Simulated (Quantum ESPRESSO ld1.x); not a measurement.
Species: Fr77+. Configuration: [Ne].

Calculated with ld1.x of Quantum ESPRESSO 7.5: non-relativistic Kohn-Sham, LDA (Slater exchange, VWN5 correlation), spin-unpolarised, spherical densities, point nucleus; relativity is left out, which matters for an element this heavy.

Energy parts (hartree):
| part | energy |
|---|---|
| total | -14380.1123 |
| kinetic | 14378.9299 |
| electron-nucleus | -29501.0413 |
| Hartree | 878.4691 |
| exchange-correlation | -136.4700 |

Orbitals (lengths in bohr, moments of r in powers of bohr; r(max) is where P^2 peaks):
| orbital | occ. | eigenvalue (hartree) | r(max) | <r^2> | <1/r> |
|---|---|---|---|---|---|
| 1s | 2 | -3554.5173 | 0.012 | 0.0004036 | 86.45 |
| 2s | 2 | -816.1644 | 0.062 | 0.006021 | 20.79 |
| 2p | 6 | -800.8959 | 0.048 | 0.004408 | 20.77 |
| 3s | 0 | -349.8285 | 0.160 | 0.03116 | 8.984 |
| 3p | 0 | -344.5571 | 0.149 | 0.02780 | 8.946 |

The highest occupied level is 2p at -21793 eV. The density falls to 0.001 e/bohr^3 at r = 0.28 bohr. For comparison, the ionisation energy in NIST's Atomic Spectra Database is 22330 eV (theoretical). In exact Kohn-Sham theory the highest level is minus the ionisation energy, but local and semilocal functionals leave it too shallow, through self-interaction and a potential that decays too fast; potentials with the right tail come closer. Summed over all electrons, <r^2> = 0.03930 bohr^2, which gives a Langevin (diamagnetic) susceptibility term of -0.0311 x 10^-6 cm^3/mol.

Time and hardware: the run behind this took 1.2 s on one thread (processor not recorded).
